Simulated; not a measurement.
Correlation energies from several functionals, in hartree. Species: Li2+ 1s1; K4+ [Ne] 3s2 3p3. Method: non-relativistic Kohn-Sham, LDA (Slater exchange, Perdew-Wang correlation), spin-polarised, spherical densities, point nucleus; computed with a radial shooting solver on a logarithmic mesh with Libxc functionals. Every spin shell is full or empty, so the densities are truly spherical. Functionals are evaluated on that one density, not self-consistently.

functional        Li2+       K4+
PW92         -0.034012   -1.2614
VWN5         -0.033947   -1.2680
PZ           -0.034136   -1.2545
Wigner               0  -0.71622
Chachiyo     -0.033672   -1.2368
PBEsol      -0.0085738  -0.67445
P86          0.0043872  -0.65841
PW91        -0.0076928  -0.63746
AM05         -0.029701   -1.1447
TPSS                 0  -0.57878
revTPSS              0  -0.59178
SCAN                 0  -0.57427
r2SCAN               0  -0.58006

Timing: of two timed runs behind this, the shorter took 0.1 s of wall time and the longer 0.18 s, on one thread of Arm Neoverse N1. The hosts were shared, so the times are rough.
